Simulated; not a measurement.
CH$_{6}$SeSi (`C[Se][SiH3]`). Charge 0, multiplicity 1.

Z-matrix (Å, degrees):
```
C
Se 1 1.958
H 1 1.089 2 106.4
H 1 1.088 2 110.3 3 118.7
H 1 1.088 2 110.3 3 -118.7
Si 2 2.266 1 96.6 3 179.7
H 6 1.484 2 106.4 1 179.9
H 6 1.487 2 111.1 1 60.1
H 6 1.487 2 111.1 1 -60.3
```

(1) What are the harmonic wavenumbers in cm⁻¹ at PBE0-D4/def2-TZVP (finite differences of forces, unscaled)? (Best estimate.)

(2) Is this a minimum?

(3) Give the ideal-gas thermochemistry at 298.15 K and 1 bar (rigid rotor, harmonic oscillator; point group Cs, symmetry number 1).

## Answers

(1) The program gave: 103, 127, 143, 405, 588, 589, 611, 898, 914, 923, 932, 959, 1308, 1463, 1469, 2213, 2217, 2245, 3076, 3177, 3179.

(2) Yes, all 21 modes are real.

(3) Zero-point energy 164.7 kJ/mol; H(298) − E = 182.9 kJ/mol; entropy 327.5 J/(mol·K), of which translation 169.1, rotation 107.6, vibration 50.8; G(298) − E = 85.2 kJ/mol.

Wall-clock times of runs on this molecule (9 atoms): PBE0-D4/def2-TZVP relaxation, 36 s; PBE0-D4/def2-TZVP vibrational analysis, 4 min. They ran on 2 threads (processor not recorded). The program was a development build.
